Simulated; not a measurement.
Results of a calculation; reference values are marked as such.
Mean orbital radii <r> (bohr) of neutral seaborgium, [Rn] 5f14 6d4 7s2, at several levels of relativity; Dirac values are averaged over j with weights 2j + 1. Spin-unpolarised spherical Kohn-Sham, LDA (Slater exchange, Perdew-Wang correlation), point nucleus unless stated (finite: rms radius 5.9666 fm), a radial shooting solver on a logarithmic mesh with Libxc functionals. A level marked "c x" has the speed of light scaled by that factor and shares open shells by 2j + 1; other Dirac levels either fill j = l - 1/2 first or share by 2j + 1.

\begin{tabular}{lrrrrr}
shell & non-rel. & scalar-rel., finite nucleus & Dirac, low j first & Dirac, 2j+1 shares, finite nucleus & change of magnitude, last against first (%) \\ \hline
4p & 0.3017 & 0.2798 & 0.2763 & 0.2763 & -8.43 \\
4d & 0.2935 & 0.2888 & 0.2890 & 0.2890 & -1.55 \\
4f & 0.2728 & 0.2763 & 0.2769 & 0.2769 & +1.51 \\
5s & 0.6045 & 0.5056 & 0.5051 & 0.5063 & -16.24 \\
5p & 0.6220 & 0.5792 & 0.5737 & 0.5737 & -7.76 \\
5d & 0.6666 & 0.6616 & 0.6633 & 0.6632 & -0.52 \\
6s & 1.332 & 1.080 & 1.082 & 1.084 & -18.59 \\
5f & 0.8161 & 0.8631 & 0.8690 & 0.8676 & +6.30 \\
6p & 1.476 & 1.371 & 1.362 & 1.358 & -7.97 \\
6d & 2.157 & 2.354 & 2.434 & 2.365 & +9.66 \\
7s & 3.796 & 2.987 & 3.018 & 2.992 & -21.17 \\
7p (empty) & 5.072 & 4.968 & 5.002 & 4.882 & -3.74 \\
\end{tabular}

Timing: 4 timed runs behind this took 0.18 to 0.28 s of wall time each, on one thread (processor not recorded).
